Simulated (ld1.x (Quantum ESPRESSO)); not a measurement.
**PBE TM dataset for P (Z = 15), scalar-relativistic all-electron reference.**

```json
{
 "Element": "phosphorus",
 "Generator": "ld1.x (Quantum ESPRESSO) 7.5",
 "Type": "norm-conserving Troullier–Martins (Kleinman–Bylander form)",
 "Functional": "PBE",
 "Relativity": "scalar-relativistic",
 "Frozen core": "[Ne]",
 "Valence charge": "5",
 "Reference configuration": "3s2 3p3",
 "Partial waves": "3s (bound): rc 1.20 bohr; 3p (bound): rc 1.25 bohr; 3d channel at -0.1 Ry: rc 1.15 bohr",
 "Local potential": "the d channel",
 "Core correction": "none"
}
```

All-electron outer shells of the reference configuration (PBE, scalar-relativistic, ld1.x):

```json
{"shell": "2s", "level (eV)": "-173.99", "outermost node (bohr)": "0.14", "outermost maximum (bohr)": "0.42"}
{"shell": "2p", "level (eV)": "-124.49", "outermost node (bohr)": "–", "outermost maximum (bohr)": "0.36"}
{"shell": "3s", "level (eV)": "-13.97", "outermost node (bohr)": "0.65", "outermost maximum (bohr)": "1.58"}
{"shell": "3p", "level (eV)": "-5.51", "outermost node (bohr)": "0.64", "outermost maximum (bohr)": "1.83"}
```

(1) Estimate the cutoffs (Ry, on a coarse ladder) from which the occupation-weighted sum of valence levels, in a spherical-Bessel basis at the reference potential, stays within 10 and 1 mRy of its value at 400 Ry.

(2) What does a ghost test show?

Answers

(1) 70 Ry and 120 Ry.

(2) Ghost state, extra bound levels that the all-electron valence spectrum of the same l lacks: s at -19.3 eV. A true bound ghost makes a file unfit for plane-wave use.

Its largest configuration-test error is -34 meV (3s2 3p1). 2 of 7 tests not solved or not reliable. Not counted: 3s2 3p0 (solver errors, printed error -24.4 eV); 3s1 3p0 (solver errors, printed error +9.0 eV).

Run time: the run behind this needed 1.1 s (wall time) on one thread (processor not recorded).
